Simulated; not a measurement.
A set of 12 reactions (redistribution), with CCSD(T)/CBS values in kJ/mol:

| reaction | ΔE |
| --- | --- |
| `BOBF` + `C[CH2][GeH2][SiH3]` → `B[CH2][GeH2][SiH3]` + `COBF` | 137.9 |
| `[F][GeH]([Cl])[O][SiH3]` + `CB(N)F` → `[F][GeH]([F])[O][SiH3]` + `CB(N)Cl` | 49.8 |
| `O/C=C/[SiH3]` + `C[SiH2][SiH](O)Cl` → `O/C=C/[SiH2]Cl` + `C[SiH2][SiH2]O` | 19.1 |
| `COB(S)Cl` + `B[CH2][GeH2][Cl]` → `BB(Cl)OC` + `S[CH2][GeH2][Cl]` | 159.9 |
| `O[SiH2]S[SiH](Cl)Cl` + `[NH]=[W](=[NH])([OH])[Cl]` → `Cl[SiH2]S[SiH](Cl)Cl` + `[NH]=[W](=[NH])([OH])[OH]` | 48.1 |
| `OBCF` + `[SiH3][N]([SiH3])[GeH3]` → `OBN([SiH3])[SiH3]` + `F[CH2][GeH3]` | -70.2 |
| `C[Te][AsH]O` + `OB(O)[SiH3]` → `C[Te]B(O)O` + `O[AsH][SiH3]` | -25.4 |
| `O[Si]([SiH3])([SiH3])Cl` + `C[SiH2]F` → `C[Si](O)([SiH3])Cl` + `F[SiH2][SiH3]` | 4.1 |
| `N[SiH]([SeH])Br` + `FC[BH][AlH2]` → `[AlH2][BH]C[SeH]` + `N[SiH](F)Br` | -136.3 |
| `O[SiH](O)N[SiH](F)F` + `C=C[SiH2][GeH3]` → `C=C[SiH2][SiH](O)O` + `F[SiH](F)[NH][GeH3]` | 102.3 |
| `C=[CH][GeH2][OH]` + `ClB[TeH]` → `[OH][GeH2][TeH]` + `C=CBCl` | -43.4 |
| `[O]=[W]([OH])([F])([F])[F]` + `N[Si@@H](Cl)[Si@@H](N)Cl` → `[O]=[W]([F])([F])([F])[Cl]` + `N[Si@H](Cl)[Si@@H](N)O` | 4.3 |

Calculated with an electronic-structure code (gas phase, PBE0-D4/def2-TZVP geometries, no zero-point term in ΔE). CBS: MP2 limit from def2 TZ/QZ plus the TZ coupled-cluster correction, frozen cores. This one scheme is used for every species. Double bonds are as drawn, so ΔE can hold a change between cis and trans. DFT in def2-TZVPP. B3LYP here is the variant with VWN-RPA as its local correlation; programs differ in this. def2 core potentials past Kr. For As, Br, Ge, Se, Te, W outer-core shells are correlated without core-valence functions, which leaves a few kJ/mol of doubt a bond. Scalar relativity is left out up to krypton. One conformer a species, not always the lowest. Close contacts that the SMILES don't draw, and that count in the energies: Al···F 2.14 Å in `FC[BH][AlH2]`; Se···Al 2.75 Å in `[AlH2][BH]C[SeH]`.

Give the mean, mean absolute and largest difference (level minus CCSD(T)/CBS, kJ/mol) for: PBE-D4, r2SCAN-D4, PBE0-D4, B3LYP-D4, ωB97X-V, ωB97M-V, r2SCAN, PBE0, B3LYP, SCS-MP2/def2-TZVPP, CCSD/def2-TZVPP, HF/def2-QZVPP, MP2/CBS(def2), CCSD/CBS(def2). (Best estimate.)

The calculation gave: 
| level | mean | mean absolute | largest |
| --- | --- | --- | --- |
| PBE-D4 | -1.2 | 6.5 | -16.4 |
| r2SCAN-D4 | 0.2 | 4.2 | 11.0 |
| PBE0-D4 | -0.6 | 4.1 | -9.8 |
| B3LYP-D4 | 0.4 | 4.9 | 12.5 |
| ωB97X-V | -0.8 | 3.8 | 10.9 |
| ωB97M-V | 0.1 | 3.6 | 10.1 |
| r2SCAN | 0.2 | 4.2 | 11.1 |
| PBE0 | -0.9 | 4.1 | 9.6 |
| B3LYP | 0.0 | 4.9 | 14.0 |
| SCS-MP2/def2-TZVPP | -0.2 | 3.8 | 9.3 |
| CCSD/def2-TZVPP | -0.4 | 1.6 | -5.7 |
| HF/def2-QZVPP | 0.5 | 6.1 | -22.6 |
| MP2/CBS(def2) | 0.7 | 3.9 | 10.8 |
| CCSD/CBS(def2) | 0.1 | 1.6 | 3.5 |

The largest T1 diagnostic in the set is 0.021, for `[O]=[W]([OH])([F])([F])[F]` (customary mark 0.02).

CCSD(T)/CBS is a level of theory with its own doubt, and the functionals carry their triple-zeta basis error, so these figures describe this set and don't rank the functionals.

Wall-clock times of runs on species here (5 to 14 atoms): PBE-D4/def2-TZVPP single point (48 runs), 1.2 to 9.5 s each on 2 to 4 threads, plus one NVIDIA H100 GPU for 7 of the runs; B3LYP-D4/def2-TZVPP single point (48 runs), 1.9 to 20 s each on 2 to 4 threads, plus one NVIDIA H100 GPU for 7 of the runs; wB97X-V/def2-TZVPP single point (48 runs), 3 to 30 s each on 2 to 4 threads, plus one NVIDIA H100 GPU for 7 of the runs; CCSD(T)/def2-QZVPP single point (3 runs), 13 to 24 s each on one NVIDIA H100 GPU, with 2 threads; PBE0-D4/def2-TZVP relaxation (48 runs), 8 s to 2.8 min each on 2 to 4 threads, plus one NVIDIA H100 GPU for 9 of the runs; PBE0-D4/def2-TZVP vibrational analysis (31 runs), 40 s to 11 min each on 2 to 4 threads, plus one NVIDIA H100 GPU for one of the runs. They ran on various AMD EPYC, Arm Neoverse and Intel Xeon processors (where recorded). Some hosts and some GPUs were shared, and the program was a development build.
